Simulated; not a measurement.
## Nudged elastic band run: Si21H8F4

Input:

```yaml
crystal:
  lattice:
    - [7.67918, 0.0, 0.0]
    - [0.0, 7.67918, 0.0]
    - [0.0, 0.0, 19.2555]
  atoms:
    - { symbol: H, position: [0.409392, 0.0, 0.0519332] }
    - { symbol: H, position: [0.090608, 0.0, 0.0519332] }
    - { symbol: H, position: [0.909392, 0.0, 0.0519332] }
    - { symbol: H, position: [0.590608, 0.0, 0.0519332] }
    - { symbol: H, position: [0.409392, 0.5, 0.0519332] }
    - { symbol: H, position: [0.090608, 0.5, 0.0519332] }
    - { symbol: H, position: [0.909392, 0.5, 0.0519332] }
    - { symbol: H, position: [0.590608, 0.5, 0.0519332] }
    - { symbol: Si, position: [0.25, 0.0, 0.0968814] }
    - { symbol: Si, position: [0.75, 0.0, 0.0968814] }
    - { symbol: Si, position: [0.25, 0.5, 0.0968814] }
    - { symbol: Si, position: [0.75, 0.5, 0.0968814] }
    - { symbol: Si, position: [0.2500413, 0.25029771, 0.16419595] }
    - { symbol: Si, position: [0.75004064, 0.25033241, 0.16429076] }
    - { symbol: Si, position: [0.24998669, 0.74939753, 0.17027098] }
    - { symbol: Si, position: [0.74996586, 0.74936153, 0.17027422] }
    - { symbol: Si, position: [0.00019347, 0.24159239, 0.2328576] }
    - { symbol: Si, position: [0.49990185, 0.24153367, 0.23281922] }
    - { symbol: Si, position: [-7.53e-06, 0.75348888, 0.24355051] }
    - { symbol: Si, position: [0.49994744, 0.75347182, 0.2435548] }
    - { symbol: Si, position: [-0.00011576, 0.01106562, 0.31265845] }
    - { symbol: Si, position: [0.50005519, 0.01104117, 0.3126643] }
    - { symbol: Si, position: [-8.648e-05, 0.49015776, 0.30966886] }
    - { symbol: Si, position: [0.49987258, 0.49007306, 0.30957257] }
    - { symbol: Si, position: [0.24997668, 0.06164633, 0.38321348] }
    - { symbol: Si, position: [0.74998709, 0.06174397, 0.38334155] }
    - { symbol: Si, position: [0.24998883, 0.346685, 0.34582791] }
    - { symbol: Si, position: [0.74980049, 0.34564378, 0.34527183] }
    - { symbol: Si, position: [0.2365487, 0.755132, 0.55938485] }
    - { symbol: F, position: [0.0434822, 0.81349377, 0.54401941] }
    - { symbol: F, position: [0.31283071, 0.6572043, 0.49387069] }
    - { symbol: F, position: [0.35272713, 0.91793072, 0.57755751] }
    - { symbol: F, position: [0.23696808, 0.62569613, 0.62308855] }
basis:
  ecutwfc: 420.0
kpoints:
  mp_grid: { grid: [2, 2, 1] }
hamiltonian:
  xc: pbe
  pseudopotentials: { kind: paw, paw: { folder: soft_1 } }
scf:
  occupations: { method: fermi_dirac, width: 0.02 }
  lower_state_search: "off"
neb:
  images: 5
  f_tol: 0.03
  initial_path: linear
  max_iterations: 30
  optimiser: fire
  constraints: [{ sites: [0, 1, 2, 3, 4, 5, 6, 7, 8, 9, 10, 11] }]
  final_atoms:
    - { symbol: H, position: [0.409392, 0.0, 0.0519332] }
    - { symbol: H, position: [0.090608, 0.0, 0.0519332] }
    - { symbol: H, position: [0.909392, 0.0, 0.0519332] }
    - { symbol: H, position: [0.590608, 0.0, 0.0519332] }
    - { symbol: H, position: [0.409392, 0.5, 0.0519332] }
    - { symbol: H, position: [0.090608, 0.5, 0.0519332] }
    - { symbol: H, position: [0.909392, 0.5, 0.0519332] }
    - { symbol: H, position: [0.590608, 0.5, 0.0519332] }
    - { symbol: Si, position: [0.25, 0.0, 0.0968814] }
    - { symbol: Si, position: [0.75, 0.0, 0.0968814] }
    - { symbol: Si, position: [0.25, 0.5, 0.0968814] }
    - { symbol: Si, position: [0.75, 0.5, 0.0968814] }
    - { symbol: Si, position: [0.25004062, 0.25033241, 0.16429076] }
    - { symbol: Si, position: [0.75004128, 0.25029771, 0.16419595] }
    - { symbol: Si, position: [0.24996584, 0.74936153, 0.17027422] }
    - { symbol: Si, position: [0.74998667, 0.74939753, 0.17027098] }
    - { symbol: Si, position: [-9.817e-05, 0.24153367, 0.23281922] }
    - { symbol: Si, position: [0.50019345, 0.24159239, 0.2328576] }
    - { symbol: Si, position: [-5.258e-05, 0.75347182, 0.2435548] }
    - { symbol: Si, position: [0.49999245, 0.75348888, 0.24355051] }
    - { symbol: Si, position: [5.517e-05, 0.01104117, 0.3126643] }
    - { symbol: Si, position: [0.49988422, 0.01106562, 0.31265845] }
    - { symbol: Si, position: [-0.00012744, 0.49007306, 0.30957257] }
    - { symbol: Si, position: [0.4999135, 0.49015776, 0.30966886] }
    - { symbol: Si, position: [0.24998707, 0.06174397, 0.38334155] }
    - { symbol: Si, position: [0.74997666, 0.06164633, 0.38321348] }
    - { symbol: Si, position: [0.24980047, 0.34564378, 0.34527183] }
    - { symbol: Si, position: [0.74998881, 0.346685, 0.34582791] }
    - { symbol: Si, position: [0.73654868, 0.755132, 0.55938485] }
    - { symbol: F, position: [0.54348218, 0.81349377, 0.54401941] }
    - { symbol: F, position: [0.81283069, 0.6572043, 0.49387069] }
    - { symbol: F, position: [0.85272711, 0.91793072, 0.57755751] }
    - { symbol: F, position: [0.73696806, 0.62569613, 0.62308855] }
  order_check: true
```

Run as:

```bash
$ dft run input.yaml --threads 2 --pin off --max-ram 5120MiB --backend cpu --events-out ev --progress --plain --runs-dir out
```

Output, in part (warnings, iteration lines):

```
NEB end point (image 0): max|allowed force component| = 6.118e-3 eV/Å (the criterion of neb.relax_end_points is 1.000e-2)
NEB end point (image 6): max|allowed force component| = 6.124e-3 eV/Å (the criterion of neb.relax_end_points is 1.000e-2)
NEB iter   1: max|band force component| = 7.213e-2 eV/Å  barrier→ = 0.0222 eV  barrier← = 0.0222 eV  CI = image 3  Δτ_max = 0.0013 Å  (77 SCF iters)
NEB iter   2: max|band force component| = 3.890e-2 eV/Å  barrier→ = 0.0220 eV  barrier← = 0.0220 eV  CI = image 3  Δτ_max = 0.0016 Å  (22 SCF iters)
NEB iter   3: max|band force component| = 5.490e-2 eV/Å  barrier→ = 0.0218 eV  barrier← = 0.0218 eV  CI = image 3  Δτ_max = 0.0019 Å  (24 SCF iters)
NEB iter   4: max|band force component| = 3.108e-2 eV/Å  barrier→ = 0.0216 eV  barrier← = 0.0216 eV  CI = image 3  Δτ_max = 0.0025 Å  (24 SCF iters)
NEB iter   5: max|band force component| = 3.904e-2 eV/Å  barrier→ = 0.0215 eV  barrier← = 0.0215 eV  CI = image 3  Δτ_max = 0.0007 Å  (25 SCF iters)
NEB iter   6: max|band force component| = 2.728e-2 eV/Å  barrier→ = 0.0214 eV  barrier← = 0.0214 eV  CI = image 3  Δτ_max = 0.1553 Å  (20 SCF iters)
NEB iter   7: max|band force component| = 2.052e-1 eV/Å  barrier→ = 0.0164 eV  barrier← = 0.0164 eV  CI = image 4  Δτ_max = 0.1991 Å  (8 SCF iters)
NEB iter   8: max|band force component| = 1.851e-2 eV/Å  barrier→ = 0.0144 eV  barrier← = 0.0144 eV  CI = image 4  Δτ_max = 0.1111 Å  (40 SCF iters)
NEB iter   9: max|band force component| = 3.543e-1 eV/Å  barrier→ = 0.0129 eV  barrier← = 0.0129 eV  CI = image 3  Δτ_max = 0.1999 Å  (8 SCF iters)
NEB iter  10: max|band force component| = 2.108e-2 eV/Å  barrier→ = 0.0123 eV  barrier← = 0.0123 eV  CI = image 3  Δτ_max = 0.1445 Å  (41 SCF iters)
NEB iter  11: max|band force component| = 7.993e-1 eV/Å  barrier→ = 0.0113 eV  barrier← = 0.0113 eV  CI = image 4  Δτ_max = 0.2000 Å  (8 SCF iters)
NEB iter  12: max|band force component| = 3.998e-2 eV/Å  barrier→ = 0.0115 eV  barrier← = 0.0115 eV  CI = image 4  Δτ_max = 0.1435 Å  (40 SCF iters)
NEB iter  13: max|band force component| = 4.160e-2 eV/Å  barrier→ = 0.0115 eV  barrier← = 0.0115 eV  CI = image 4  Δτ_max = 0.0724 Å  (40 SCF iters)
NEB iter  14: max|band force component| = 2.252e-2 eV/Å  barrier→ = 0.0112 eV  barrier← = 0.0112 eV  CI = image 4  Δτ_max = 0.0721 Å  (38 SCF iters)
NEB iter  15: max|band force component| = 3.631e-2 eV/Å  barrier→ = 0.0108 eV  barrier← = 0.0108 eV  CI = image 4  Δτ_max = 0.1151 Å  (7 SCF iters)
NEB iter  16: max|band force component| = 1.861e-2 eV/Å  barrier→ = 0.0102 eV  barrier← = 0.0102 eV  CI = image 4  CI's point: of a kind that is not told: the force calls were inconclusive, a negative curvature could not be distinguished from the path's own, the only one lies far off the path, or fixed occupations may fill a level only in part  Δτ_max = 0.0000 Å  (404 SCF iters)
```

It converged. The band force fell under the threshold earlier too, but the program's further tests of the path sent the band on. By the program's own check the climbing image is of a kind that is not told: the force calls were inconclusive, a negative curvature could not be distinguished from the path's own, the only one lies far off the path, or fixed occupations may fill a level only in part (lowest curvatures found: -0.01 and 0.00 eV/Å²). Limits of this set-up: slab without dipole correction, no dispersion correction for a molecule that may bind weakly.

Final band:

| image | path coordinate (Å) | energy (eV) |
| --- | --- | --- |
| 0 | 0.00 | 0.000 |
| 1 | 1.46 | 0.000 |
| 2 | 2.92 | 0.001 |
| 3 | 4.38 | 0.007 |
| 4 | 5.84 | 0.010 |
| 5 | 7.52 | 0.005 |
| 6 | 9.19 | 0.000 |

Run time: 25 min on 2 threads of Arm Neoverse V1, with other jobs on the host, peak memory 2.9 GiB.
